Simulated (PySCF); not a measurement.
Compound: C₄H₅Cl₃F₂.
Cartesian coordinates in Å at the GFN2-xTB level; atoms count from 1:
```xyz
14
C4H5Cl3F2 angstrom
F     -2.195    1.181    0.518
C     -1.947    0.116   -0.282
F     -1.933    0.594   -1.549
C     -0.617   -0.532    0.071
C      0.523    0.480   -0.071
C      1.876   -0.115    0.269
Cl     3.145    1.120    0.080
Cl     2.264   -1.477   -0.808
Cl     1.917   -0.698    1.949
H     -2.801   -0.573   -0.194
H     -0.675   -0.897    1.097
H     -0.459   -1.377   -0.600
H      0.344    1.327    0.595
H      0.558    0.849   -1.098
```

Computed at PBE0/pcSseg-1 (PySCF, non-relativistic), with Q(35Cl) = −0.0817 b: Cl7, 35Cl (I = 3/2): χzz = -83.00 MHz, η = 0.010; Cl8, 35Cl (I = 3/2): χzz = -81.74 MHz, η = 0.006.

**Question.** Find the zero-field quadrupole resonance frequencies of 35Cl at Cl7.

**Answer.** From ν = (|χ|/2)√(1 + η²/3): ν = 41.50 MHz (chlorine of a CCl3 group). For 37Cl the ratio of quadrupole moments, 0.7881, gives 32.71 MHz.

**Question.** Find the zero-field quadrupole resonance frequencies of 35Cl at Cl8.

**Answer.** From ν = (|χ|/2)√(1 + η²/3): ν = 40.87 MHz (chlorine of a CCl3 group). For 37Cl the ratio of quadrupole moments, 0.7881, gives 32.21 MHz.

**Question.** Apply the simplest Townes–Dailey estimate (no s hybridisation, no π bonding), ionic character = 1 − χzz/χ0, where χ0 is the coupling for one missing p electron along the bond: −109.74 MHz for 35Cl.

**Answer.** Cl7 on C6: 1 − (-83.00)/(-109.74) = 0.24; Cl8 on C6: 1 − (-81.74)/(-109.74) = 0.26. In this model a purely covalent bond gives χ0 and a free halide ion gives zero; s hybridisation or π bonding, where present, is counted here as ionic character.

In a crystal, neighbours and librations shift these lines. Geometry: GFN2-xTB, one conformer, isolated molecule. GFN2-xTB bond lengths can be off by several hundredths of an ångström, more for odd bonds, and the gradients follow them. A larger basis could move these couplings by a tenth or more.

Timing: the PBE0/pcSseg-1 NMR shielding run behind this (14 atoms in its input) took 95 s on one thread (processor not recorded).
